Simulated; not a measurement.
An input meant for B3C (charge 0, doublet).

```yaml
crystal:
  periodic: [false, false, false]
  atoms:
    - {symbol: B, position_ang: [0.438033, -0.794363, -0.051591]}
    - {symbol: B, position_ang: [-0.560183, 0.713855, 0.044777]}
    - {symbol: B, position_ang: [1.091503, 0.718700, 0.060893]}
    - {symbol: C, position_ang: [-0.969343, -0.638193, -0.054079]}
basis:
  gaussian: {orbitals: "6-31G*"}
magnetization: {spin_polarized: true, initial_magnetization: 1}
hamiltonian: {xc: {name: HF}}
correlation: {active_space: {window: {electrons: 2, orbitals: 1}}}
scf: {omitted_lower_state_checks: [starts]}
output: {forces: true}
```

```sh
$ dft run in.yaml --threads 4 --pin off --events-out ev --progress --plain --max-ram 3916MiB
```

Q: Predict how the program answers.

A: The input was rejected before any iteration.
```
Error: invalid value for `correlation.active_space`: it starts from restricted Hartree–Fock orbitals; set hamiltonian.xc: hf without magnetization.spin_polarized
```

Time and hardware: the run behind this (4 atoms in its input) lasted 0.05 s of wall time on 4 threads of Arm Neoverse V2. The host was shared with other jobs. The program was a development build.
